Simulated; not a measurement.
# 1,2-elimination

Start structure (SiH₂SF₂, closed shell), relaxed at PBE0-D4/def2-TZVP:

Si1  (-0.108, 0.443, 0.155)
H2  (-0.403, 1.166, -1.092)
S3  (1.103, -1.262, -0.086)
H4  (0.235, -1.822, -0.948)
F5  (-1.499, 0.080, 0.821)
F6  (0.673, 1.395, 1.150)
(Å)

The step: SiH₂SF₂ ([F][SiH]([F])[SH]) → SiSF₂ ([F][Si]([F])[S]) + H₂; bonds formed: H2–H4; bonds broken: Si1–H2, S3–H4. Basis: def2-TZVPP and def2-QZVPP; cores frozen in the correlated methods. Extrapolation: Hartree–Fock as exp(−7.88 √X), correlation as X^−2.97. Energies below are by CCSD(T) at an estimated basis limit (MP2 extrapolated from triple and quadruple zeta, plus CCSD(T) − MP2 in triple zeta).

(1) What are the electronic barrier and the energy of the step, from the start structure to the end structure? (An estimate is asked for; the value comes from the calculation.)

No T1 diagnostic of these runs exceeds 0.014.

Answers

(1) The calculation gives: Barrier 52.51 kcal/mol; step energy 34.75 kcal/mol (uphill); reverse barrier, their difference, 17.76 kcal/mol. Barrier and step energy count from the start structure, the reverse barrier from the end structure.

The saddle point: One imaginary mode of 1096i cm⁻¹.
| pair | start (Å) | saddle (Å) | end (Å) |
| --- | --- | --- | --- |
| H2–H4 | 3.06 | 0.99 | 0.76 |
| Si1–H2 | 1.47 | 1.68 | 2.44 |
| S3–H4 | 1.35 | 1.87 | 3.12 |

Zero-point energy (harmonic, PBE0-D4): ZPE is 15.38 kcal/mol at the start and 13.90 kcal/mol at the saddle, so the barrier goes from 52.51 to 51.02 kcal/mol.

First-order rate constant out of the start structure at 698 K by transition-state theory, with harmonic vibrational free energies alone and no tunnelling: ΔA‡ = 53.21 kcal/mol, so k = (kB T/h) exp(−ΔA‡/kB T) ≈ 10^-3 s⁻¹ (an order of magnitude at best: rotation, the number of equivalent paths and anharmonicity are left out).

Labels in which every atom is bracketed show which atoms are joined, not bond orders.

For scale, one of the runs: CCSD(T)/def2-TZVPP, 174 basis functions, launched by `dft run in.yaml --threads 2 --pin off --events-out ev --progress --plain --max-ram 4352MiB`. Hardware: 2 CPU threads of an Arm Neoverse V1, shared host. Wall time 52 s; peak host memory 1.5 GiB.
